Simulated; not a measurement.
Values are calculated unless marked as measured or tabulated.
The bromine ion Br33+, configuration 1s1.75 2s0.25 (fractional occupations, a model configuration). Level of theory: Dirac Kohn-Sham, PBEsol, spin-unpolarised, spherical densities, finite nucleus; Fermi nuclear charge, rms radius 4.1629 fm (a radial shooting solver on a logarithmic mesh with Libxc functionals).

Radial electron density D(r) = 4 pi r^2 rho(r):

r (bohr)  D(r) (e/bohr)
0.004107          4.388
0.004976          5.985
0.006029          8.058
0.007247          10.56
0.008781          13.75
0.01064           17.50
0.01289           21.66
0.01562           25.94
0.01878           29.69
0.02275           32.58
0.02757           33.72
0.0334            32.49
0.04047           28.72
0.04865           23.16
0.05895           16.44
0.07142           10.20
0.08654           5.656
0.1049            3.147
0.1271            2.155
0.1527            1.799
0.1851            1.421
0.2242           0.9022
0.2717           0.4235
0.3292           0.1381
0.3957          0.03147
0.4794         0.004065
0.5809        0.0002841

D(r) has 1 maximum, at r = 0.0276 bohr.

Run time: the calculation behind this took 0.04 s of wall time on one thread (processor not recorded).
